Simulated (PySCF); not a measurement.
H$_{5}$AsFGa (SMILES [AsH3].[F][GaH2]), singlet, geometry from GFN2-xTB (such geometries of metal compounds can be far from the true shape), atoms displaced at random by about 0.03 Å a coordinate; DF-R2SCAN/STO-3G, gradient run with PySCF.

Here is a job for PySCF.
```python
from pyscf import gto, scf, dft

mol = gto.Mole()
mol.atom = '''
    Ga   -0.57812435    0.15868164    1.13870728
    H     0.07367368   -0.62707389    2.24200917
    H    -2.00237716   -0.17905437    0.47446784
    F    -0.17540717    1.85921625    1.11509267
    As    0.63297857   -0.58644520   -1.24135091
    H     1.70287328   -0.74352198   -2.33798688
    H    -0.01428733    0.55784809   -2.01813007
    H    -0.24039798   -1.46774865   -1.98741531
'''
mol.basis = 'sto-3g'
mol.verbose = 4
mol.build()

mf = dft.RKS(mol)
mf.xc = 'r2scan'
mf = mf.density_fit(auxbasis='def2-universal-jkfit')
mf.kernel()
g = mf.nuc_grad_method()
grad = g.kernel()
```

What the program printed (banner, timings and long lists left out):

```
PySCF version 2.14.0

[INPUT] verbose = 4
[INPUT] num. atoms = 8
[INPUT] num. electrons = 78
[INPUT] charge = 0
[INPUT] spin (= nelec alpha-beta = 2S) = 0
[INPUT] symmetry False subgroup None
[INPUT] Mole.unit = angstrom
[INPUT] Symbol           X                Y                Z      unit          X                Y                Z       unit  Magmom
[INPUT]  1 Ga    -0.578124350000   0.158681640000   1.138707280000 AA   -1.092496687442   0.299864840597   2.151844895248 Bohr   0.0
[INPUT]  2 H      0.073673680000  -0.627073890000   2.242009170000 AA    0.139223077789  -1.184997911966   4.236783300063 Bohr   0.0
[INPUT]  3 H     -2.002377160000  -0.179054370000   0.474467840000 AA   -3.783944430484  -0.338363720707   0.896614272514 Bohr   0.0
[INPUT]  4 F     -0.175407170000   1.859216250000   1.115092670000 AA   -0.331471511585   3.513409518841   2.107219749810 Bohr   0.0
[INPUT]  5 As     0.632978570000  -0.586445200000  -1.241350910000 AA    1.196156140019  -1.108220815066  -2.345813244380 Bohr   0.0
[INPUT]  6 H      1.702873280000  -0.743521980000  -2.337986880000 AA    3.217964124040  -1.405052909794  -4.418154886026 Bohr   0.0
[INPUT]  7 H     -0.014287330000   0.557848090000  -2.018130070000 AA   -0.026999140751   1.054180109212  -3.813713116049 Bohr   0.0
[INPUT]  8 H     -0.240397980000  -1.467748650000  -1.987415310000 AA   -0.454286343099  -2.773642968200  -3.755670631668 Bohr   0.0

nuclear repulsion = 413.352844938689
number of shells = 24
number of NR pGTOs = 138
number of NR cGTOs = 46
basis = sto-3g
ecp = {}

******** <class 'pyscf.df.df_jk.DFRKS'> ********
method = DFRKS
initial guess = minao
damping factor = 0
level_shift factor = 0
DIIS = <class 'pyscf.scf.diis.CDIIS'>
diis_start_cycle = 1
diis_space = 8
diis_damp = 0
SCF conv_tol = 1e-09
SCF conv_tol_grad = None
SCF max_cycles = 50
direct_scf = False
XC library pyscf.dft.libxc version 7.1.2
    S. Lehtola, C. Steigemann, M. J. T. Oliveira, and M. A. L. Marques,  SoftwareX 7, 1–5 (2018)
XC functionals = r2scan
    J. W. Furness, A. D. Kaplan, J. Ning, J. P. Perdew, and J. Sun,  J. Phys. Chem. Lett. 11, 8208–8215 (2020)
    J. W. Furness, A. D. Kaplan, J. Ning, J. P. Perdew, and J. Sun,  J. Phys. Chem. Lett. 11, 9248–9248 (2020)
    J. W. Furness, A. D. Kaplan, J. Ning, J. P. Perdew, and J. Sun,  J. Phys. Chem. Lett. 11, 8208–8215 (2020)
    J. W. Furness, A. D. Kaplan, J. Ning, J. P. Perdew, and J. Sun,  J. Phys. Chem. Lett. 11, 9248–9248 (2020)
radial grids:
    Treutler-Ahlrichs [JCP 102, 346 (1995); DOI:10.1063/1.469408] (M4) radial grids

becke partition: Becke, JCP 88, 2547 (1988); DOI:10.1063/1.454033
pruning grids: <function nwchem_prune>
grids dens level: 3
symmetrized grids: False
atomic radii adjust function: <function treutler_atomic_radii_adjust>
small_rho_cutoff = 0
Set gradient conv threshold to 3.16228e-05
Initial guess from minao.
tot grids = 104632
init E= -4209.38156420162
  HOMO = -0.612453804801755  LUMO = -0.434646721271237  gap/eV = 4.83838
cycle= 1 E= -4214.04737993521  delta_E= -4.67  |g|= 0.685  |ddm|= 2.96
  HOMO = 0.329240794396579  LUMO = 0.360803443545272  gap/eV = 0.85886
cycle= 2 E= -4168.35361301824  delta_E= 45.7  |g|= 7.46  |ddm|= 11.9
  HOMO = 0.136992514974451  LUMO = 0.13988574690841  gap/eV = 0.07873
cycle= 3 E= -4212.36712240641  delta_E=  -44  |g|= 2.33  |ddm|= 10.7
  HOMO = 0.15905100889785  LUMO = 0.163239857702245  gap/eV = 0.11398
cycle= 4 E= -4210.62127950661  delta_E= 1.75  |g|= 3.86  |ddm|= 3.22
  HOMO = 0.158062475587675  LUMO = 0.162631057616655  gap/eV = 0.12432
cycle= 5 E= -4210.66983976779  delta_E= -0.0486  |g|= 3.81  |ddm|= 0.0763
  HOMO = 0.148849745048223  LUMO = 0.152263234580602  gap/eV = 0.09289
cycle= 6 E= -4211.09609307607  delta_E= -0.426  |g|= 3.47  |ddm|= 1.17
  HOMO = 0.133873031116973  LUMO = 0.141335487938759  gap/eV = 0.20306
cycle= 7 E= -4211.65053917219  delta_E= -0.554  |g|= 2.88  |ddm|= 2.41
  HOMO = 0.124361037723954  LUMO = 0.13026011216127  gap/eV = 0.16052
cycle= 8 E= -4211.93342140788  delta_E= -0.283  |g|= 2.67  |ddm|= 1.55
  HOMO = 0.0911178972104088  LUMO = 0.098575955528826  gap/eV = 0.20294
cycle= 9 E= -4212.34667670726  delta_E= -0.413  |g|= 2.16  |ddm|= 2.67
  HOMO = -0.24181740482232  LUMO = -0.0332404678501732  gap/eV = 5.67567
cycle= 10 E= -4213.9116768488  delta_E= -1.57  |g|= 0.742  |ddm|= 4.54
  HOMO = 0.0659321790542587  LUMO = 0.0743486580614315  gap/eV = 0.22902
cycle= 11 E= -4212.86947319778  delta_E= 1.04  |g|= 1.91  |ddm|= 4.32
  HOMO = 0.0737505382568885  LUMO = 0.078151733097731  gap/eV = 0.11976
cycle= 12 E= -4213.0405582262  delta_E= -0.171  |g|= 1.79  |ddm|= 1.34
  HOMO = 0.0499824868257843  LUMO = 0.0598018618995911  gap/eV = 0.26720
cycle= 13 E= -4213.71917306857  delta_E= -0.679  |g|= 1.36  |ddm|= 1.94
  HOMO = 0.0912821033309157  LUMO = 0.0962711095516107  gap/eV = 0.13576
cycle= 14 E= -4212.14640277721  delta_E= 1.57  |g|= 2.29  |ddm|= 2.23
  HOMO = 0.0591306714945617  LUMO = 0.0648309036743228  gap/eV = 0.15511
cycle= 15 E= -4212.95689005623  delta_E= -0.81  |g|= 1.94  |ddm|= 2.78
  HOMO = 0.0735157813247429  LUMO = 0.0775426432612512  gap/eV = 0.10958
cycle= 16 E= -4212.57106093725  delta_E= 0.386  |g|= 1.89  |ddm|=  1.8
  HOMO = 0.0971232199748704  LUMO = 0.0997065192916978  gap/eV = 0.07030
cycle= 17 E= -4212.07593939616  delta_E= 0.495  |g|=  2.4  |ddm|= 0.977
  HOMO = 0.0243717165398142  LUMO = 0.0470256866815612  gap/eV = 0.61645
cycle= 18 E= -4214.31037709976  delta_E= -2.23  |g|= 0.183  |ddm|= 3.87
  HOMO = 0.0373541480339735  LUMO = 0.0423451386238104  gap/eV = 0.13581
cycle= 19 E= -4212.89752843058  delta_E= 1.41  |g|= 1.74  |ddm|= 3.63
  HOMO = 0.0242811566831795  LUMO = 0.0361140104153272  gap/eV = 0.32199
cycle= 20 E= -4214.31317211596  delta_E= -1.42  |g|= 0.15  |ddm|= 3.64
  HOMO = 0.0451917580330541  LUMO = 0.0494070037683116  gap/eV = 0.11470
cycle= 21 E= -4212.90409052987  delta_E= 1.41  |g|= 1.69  |ddm|= 3.74
  HOMO = 0.0440220796071705  LUMO = 0.0466042431706951  gap/eV = 0.07026
cycle= 22 E= -4213.03231611311  delta_E= -0.128  |g|= 1.67  |ddm|= 0.381
  HOMO = 0.0440534906333391  LUMO = 0.0474390590559097  gap/eV = 0.09213
cycle= 23 E= -4213.00465470933  delta_E= 0.0277  |g|= 1.69  |ddm|= 0.422
  HOMO = 0.0417917410807545  LUMO = 0.0459422502898436  gap/eV = 0.11294
cycle= 24 E= -4213.11325259942  delta_E= -0.109  |g|= 1.73  |ddm|= 0.929
  HOMO = 0.0495323505065879  LUMO = 0.0554945680035916  gap/eV = 0.16224
cycle= 25 E= -4212.73432983715  delta_E= 0.379  |g|= 1.78  |ddm|= 1.03

WARN: HOMO 0.0523351529394749 == LUMO 0.0530535234852075

cycle= 26 E= -4212.77075230124  delta_E= -0.0364  |g|= 1.69  |ddm|= 1.94
  HOMO = 0.0520495399373772  LUMO = 0.054746247903046  gap/eV = 0.07338
cycle= 27 E= -4212.85814790112  delta_E= -0.0874  |g|= 1.71  |ddm|= 1.51
  HOMO = 0.050582525849476  LUMO = 0.052631779663203  gap/eV = 0.05576
cycle= 28 E= -4213.22606000533  delta_E= -0.368  |g|= 1.69  |ddm|= 1.18
  HOMO = -0.127008180864124  LUMO = -0.0949511066728056  gap/eV = 0.87232
cycle= 29 E= -4213.18879870529  delta_E= 0.0373  |g|= 1.15  |ddm|= 4.32
  HOMO = 0.0166806683137972  LUMO = 0.0382002379476526  gap/eV = 0.58558
cycle= 30 E= -4213.93936925565  delta_E= -0.751  |g|= 0.942  |ddm|= 4.19
  HOMO = -0.0315877128553182  LUMO = 0.0420316782502465  gap/eV = 2.00329
cycle= 31 E= -4214.26821690333  delta_E= -0.329  |g|= 0.293  |ddm|= 2.82
  HOMO = 0.0652277049577665  LUMO = 0.0691001107743013  gap/eV = 0.10537
cycle= 32 E= -4212.60512297438  delta_E= 1.66  |g|= 1.99  |ddm|=  3.9
  HOMO = 0.0682386738721197  LUMO = 0.0696723234630495  gap/eV = 0.03901
cycle= 33 E= -4212.65676496292  delta_E= -0.0516  |g|= 1.94  |ddm|=  2.8
  HOMO = 0.0705247198167717  LUMO = 0.0730121098159549  gap/eV = 0.06769
cycle= 34 E= -4212.58511402895  delta_E= 0.0717  |g|= 1.96  |ddm|= 1.04
  HOMO = 0.0775099215194014  LUMO = 0.0790454721291882  gap/eV = 0.04178
cycle= 35 E= -4212.51648551019  delta_E= 0.0686  |g|= 2.04  |ddm|= 0.564

WARN: HOMO 0.0582140016721533 == LUMO 0.0587604312229451

cycle= 36 E= -4212.77456007229  delta_E= -0.258  |g|= 1.85  |ddm|= 2.19
  HOMO = 0.0636750024664685  LUMO = 0.0648597170018315  gap/eV = 0.03224
cycle= 37 E= -4212.74834745077  delta_E= 0.0262  |g|= 1.78  |ddm|= 2.14
  HOMO = 0.0467081740767145  LUMO = 0.049558005111749  gap/eV = 0.07755
cycle= 38 E= -4214.0542984632  delta_E= -1.31  |g|= 0.969  |ddm|= 3.27
  HOMO = 0.052674256003888  LUMO = 0.0548002705765363  gap/eV = 0.05785
cycle= 39 E= -4213.18429255758  delta_E= 0.87  |g|= 1.84  |ddm|= 2.03
  HOMO = -0.18914066430164  LUMO = 0.0170555638159896  gap/eV = 5.61089
cycle= 40 E= -4214.15067526322  delta_E= -0.966  |g|= 0.479  |ddm|=  3.8
  HOMO = 0.0449505463294148  LUMO = 0.051191921941708  gap/eV = 0.16984
cycle= 41 E= -4213.92350529306  delta_E= 0.227  |g|= 1.17  |ddm|= 3.14
  HOMO = 0.0471349354797488  LUMO = 0.0503099358644606  gap/eV = 0.08640
cycle= 42 E= -4213.30082798414  delta_E= 0.623  |g|= 1.75  |ddm|=  1.3
  HOMO = 0.0948956831409427  LUMO = 0.104498301793186  gap/eV = 0.26130
cycle= 43 E= -4211.94621955236  delta_E= 1.35  |g|= 2.55  |ddm|= 2.26
  HOMO = 0.100753530018628  LUMO = 0.101946781768887  gap/eV = 0.03247
cycle= 44 E= -4212.05616477828  delta_E= -0.11  |g|= 2.52  |ddm|= 2.79
  HOMO = 0.0902425415416551  LUMO = 0.0954587507801413  gap/eV = 0.14194
cycle= 45 E= -4212.24424253803  delta_E= -0.188  |g|=  2.3  |ddm|= 0.706
  HOMO = 0.0943215254336242  LUMO = 0.100643021571385  gap/eV = 0.17202
cycle= 46 E= -4212.20842725715  delta_E= 0.0358  |g|= 2.35  |ddm|= 0.723
  HOMO = 0.130705961598909  LUMO = 0.135035052490404  gap/eV = 0.11780
cycle= 47 E= -4211.16861973568  delta_E= 1.04  |g|= 3.44  |ddm|= 2.23
  HOMO = 0.122475353996127  LUMO = 0.126502007171586  gap/eV = 0.10957
cycle= 48 E= -4211.46405536219  delta_E= -0.295  |g|= 3.17  |ddm|= 1.11
  HOMO = -0.19978862079289  LUMO = 0.0152144874016809  gap/eV = 5.85053
cycle= 49 E= -4214.03448258549  delta_E= -2.57  |g|= 0.645  |ddm|= 4.78
  HOMO = 0.108260998198418  LUMO = 0.116982675302721  gap/eV = 0.23733
cycle= 50 E= -4212.27596691635  delta_E= 1.76  |g|= 2.31  |ddm|= 4.98
SCF not converged.
SCF energy = -4212.27596691635

WARN: Ground state DFRKS not converged

******** <class 'pyscf.df.grad.rks.Gradients'> for <class 'pyscf.df.df_jk.DFRKS'> ********
unit = Eh/Bohr
grid_response = False
--------------- DFRKS gradients ---------------
         x                y                z
0 Ga     0.0206845637     0.0278106813     0.0164997797
1 H     0.0482714451    -0.0573704955     0.0695264835
2 H    -0.0838619764    -0.0329171649    -0.0571152385
3 F     0.0183722583     0.0800856803     0.0012458719
4 As    -0.0319324240    -0.0303147467    -0.1393330209
5 H    -0.0121991427     0.0014335726     0.0337018841
6 H     0.0013316214    -0.0307280220     0.0344952426
7 H     0.0382883068     0.0420624574     0.0417444997
----------------------------------------------
```

Convergence was not reached.
